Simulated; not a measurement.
Calculated with an electronic-structure code (gas phase, PBE0-D4/def2-TZVP geometries, no zero-point term in ΔE). CCSD(T)/CBS adds triple-zeta CCSD(T) − MP2 to the extrapolated MP2 energy (def2 sets, frozen cores). DFT in def2-TZVPP. B3LYP here is the variant with VWN-RPA as its local correlation; programs differ in this. For Br, Ge outer-core shells are correlated without core-valence functions, which leaves a few kJ/mol of doubt a bond. Scalar relativity is left out up to krypton. Each species was taken in one conformer, which may not be the lowest.

Consider the substitution at a C–S bond: `C[S][Ge][OH]` + `[OH][Al]([F])[Br]` → `C[O][Al]([F])[Br]` + `[OH][Ge][SH]`.

| level | ΔE (kJ/mol) | difference from CCSD(T)/CBS |
| --- | --- | --- |
| PBE0-D4 | 45.7 | -2.7 |
| B3LYP-D4 | 39.8 | -8.6 |
| ωB97X-V | 39.9 | -8.5 |
| ωB97M-V | 42.7 | -5.7 |
| B2PLYP | 42.1 | -6.3 |
| r2SCAN | 45.4 | -3.0 |
| PBE0 | 44.7 | -3.7 |
| B3LYP | 37.6 | -10.8 |
| HF/def2-TZVPP | 28.1 | -20.3 |
| MP2/def2-TZVPP | 51.4 | 3.0 |
| SCS-MP2/def2-TZVPP | 44.6 | -3.8 |
| CCSD(T)/def2-TZVPP | 43.5 | -4.9 |
| HF/def2-QZVPP | 27.6 | -20.8 |
| SCS-MP2/def2-QZVPP | 47.3 | -1.1 |
| MP2/CBS(def2) | 56.3 | 7.9 |
| CCSD/CBS(def2) | 45.3 | -3.1 |
| CCSD(T)/CBS | 48.4 | 0 |

Largest T1 diagnostic among the species: 0.015.

In def2-TZVPP, CCSD(T) changes the Hartree–Fock value by +15.4 kJ/mol (the triples alone add +3.0 kJ/mol) and MP2 changes it by +23.3 kJ/mol.

CCSD(T)/CBS has its own doubt, a few kJ/mol and more with outer-core shells, so smaller differences from it don't rank the levels.

Wall times of runs on species here (5 to 8 atoms): PBE0-D4/def2-TZVPP single point (4 runs), 2.2 to 7.5 s each; PBE0-D4/def2-TZVP vibrational analysis (3 runs), 52 s to 2.2 min each. They ran on 2 to 4 threads of AMD EPYC 7R13 (where recorded). Some hosts were shared, so the times are rough. The program was a development build.
